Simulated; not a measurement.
An input meant for InH2(OH) (InOH3) (charge 0, singlet; scaled by 1.05).

```yaml
crystal:
  periodic: [true, true, true]
  atoms:
    - {symbol: In, position_ang: [0.408071, 0.517721, -0.114561]}
    - {symbol: H, position_ang: [2.194939, 0.440945, -0.335128]}
    - {symbol: H, position_ang: [-0.821599, 1.849211, -0.115839]}
    - {symbol: O, position_ang: [-0.384489, -1.420009, 0.219361]}
    - {symbol: H, position_ang: [-1.396922, -1.387868, 0.346168]}
basis:
  gaussian: {orbitals: def2-mTZVPP}
hamiltonian: {xc: {name: SVWN5}}
output: {forces: true}
```

```sh
$ dft run in.yaml --threads 4 --pin off --events-out ev --progress --plain --max-ram 3916MiB
```

It prints (some lines left out):

```
Error: YAML parse error: error: line 2 column 3: crystal: missing field `lattice` (a structure is typed as `lattice` and `atoms`, a molecule's as `atoms` in Å alone, or read from a run's directory, `checkpoint`)
 --> <input>:2:3
1 | crystal:
2 |   periodic: [true, true, true]
3 |   atoms:
4 |     - {symbol: In, position_ang: [0.408071, 0.517721, -0.114561]}
```

(1) What is wrong with this run?

## Answers

(1) The species is marked periodic without a cell. The program refused the input.

The calculation behind this (5 atoms in its input) lasted 0.05 s of wall time on 4 threads of Arm Neoverse V2. The host was shared with other jobs. The program was a development build.
